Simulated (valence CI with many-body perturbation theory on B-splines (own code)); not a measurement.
Results of a calculation; reference values are marked as such.
Level structure of Mt LX

Method: valence CI with perturbative core correlation (CI+MBPT): four valence electrons over a frozen Dirac-Fock core [Kr] 4d10, a basis of 8 s, 8 p, 9 d, 9 f, 6 g, 3 h, 2 i functions for each j, with the one-electron correlation potential Σ1 (screened to all orders), the two-electron term Σ2, the three-electron term Σ3, Breit, model QED; selected single and double excitations, second order for the rest, scaled by the run's own slope (own B-spline code, finite nucleus).

No measured spectrum was set against this ion. As an estimate, large intervals hold to a few tenths of a per cent, small ones and those within an open d or f shell to about a per cent. Only levels of the ground parity were solved; by the run's estimate the other parity begins above the list, which can be wrong where configurations are misplaced. The start configuration was taken from a lighter ion of the sequence.

Levels 46 to 64 of 64, with energies above the lowest level, (4f5/2^4) J=4. "Leading %" is the weight of the configuration and term that name the level; weights of strongly mixed levels are sums over their largest components and can fall short. In the jj column 3d3/2^4 stands for four electrons in 3d with j = 3/2.

```tsv
No.	Configuration	Term	J	E (cm⁻¹)	Leading %	Second component	g	Leading jj
46	4f4	5D	2	731440	53	16 % 4f4 1D	1.266	4f5/2^2 4f7/2^2 (96 %)
47	4f4	3H	5	734420	32	19 % 4f4 3G	1.103	4f5/2^2 4f7/2^2 (92 %)
48	4f4	3G	4	737510	51	25 % 4f4 3H	0.985	4f5/2^2 4f7/2^2 (98 %)
49	4f4	3F	3	738460	45	27 % 4f4 3G	1.066	4f5/2^2 4f7/2^2 (95 %)
50	4f4	3G	3	743220	32	21 % 4f4 5D	1.058	4f5/2^2 4f7/2^2 (96 %)
51	4f4	1L	8	745300	54	43 % 4f4 3K	1.042	4f5/2^2 4f7/2^2 (99 %)
52	4f4	5D	0	757220	58	28 % 4f4 1S		4f5/2^2 4f7/2^2 (97 %)
53	4f4	3K	7	759540	54	43 % 4f4 3I	1.061	4f5/2^2 4f7/2^2 (99 %)
54	4f4	3H	5	786470	41	23 % 4f4 3I	1.002	4f5/2^2 4f7/2^2 (94 %)
55	4f4	1I	6	791850	49	30 % 4f4 3I	1.024	4f5/2^2 4f7/2^2 (97 %)
56	4f4	3G	3	792320	39	26 % 4f4 3D	1.010	4f5/2^2 4f7/2^2 (96 %)
57	4f4	3G	4	801490	31	26 % 4f4 3F	1.035	4f5/2^2 4f7/2^2 (96 %)
58	4f4	3P	2	804640	34	27 % 4f4 3F	1.102	4f5/2^2 4f7/2^2 (94 %)
59	4f4	3P	1	821060	46	40 % 4f4 3D	1.084	4f5/2^2 4f7/2^2 (95 %)
60	4f4	3H	4	857190	43	21 % 4f4 1G	0.969	4f5/2^2 4f7/2^2 (89 %)
61	4f4	3F	2	872020	53	30 % 4f4 3P	0.994	4f5/2^2 4f7/2^2 (90 %)
62	4f4	3K	7	881260	45	43 % 4f4 5I	1.068	4f5/2 4f7/2^3 (98 %)
63	4f4	3H	6	886560	66	16 % 4f4 1I	1.132	4f5/2^2 4f7/2^2 (89 %)
64	4f4	5I	8	900220	47	24 % 4f4 1L	1.090	4f5/2 4f7/2^3 (96 %)
```

Where two levels of one J and parity lie close, their mixing, g and order are uncertain.

The run behind this took 3.4 min of wall time on one thread of Intel Xeon at 2.3 GHz. The host was shared with other jobs.
